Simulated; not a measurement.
Results of a calculation; reference values are marked as such.
Q: Ac63+, 26 electrons, occupied as [Ar] 3d8 (the NIST ground configuration). Code: a radial shooting solver on a logarithmic mesh with Libxc functionals. Model: Dirac Kohn-Sham, LDA (Slater exchange, Perdew-Wang correlation), spin-unpolarised, spherical densities, finite nucleus; open shells fill j = l - 1/2 first; Fermi nuclear charge, rms radius 5.6697 fm. Some entries of the table are withheld. Estimate them.

| orbital | occ. | eigenvalue (Ry) | <1/r> (bohr^-1) |
|---|---|---|---|
| 1s1/2 | 2 | -8151.525 | 115.5 |
| 2s1/2 | 2 | -1749.285 | 29.11 |
| 2p1/2 | 2 | (1) | (2) |
| 2p3/2 | 4 | (3) | (4) |
| 3s1/2 | 2 | -641.1013 | 10.97 |
| 3p1/2 | 2 | -619.6936 | 10.89 |
| 3p3/2 | 4 | -560.8246 | 9.014 |
| 3d3/2 | 4 | -528.1263 | (5) |
| 3d5/2 | 4 | -515.6004 | (6) |

A: 
(1) 2p1/2 eigenvalue (Ry): -1699.754
(2) 2p1/2 <1/r> (bohr^-1): 29.08
(3) 2p3/2 eigenvalue (Ry): -1459.313
(4) 2p3/2 <1/r> (bohr^-1): 22.01
(5) 3d3/2 <1/r> (bohr^-1): 8.888
(6) 3d5/2 <1/r> (bohr^-1): 8.497

Run time: the calculation behind this needed 0.05 s on one thread (processor not recorded).
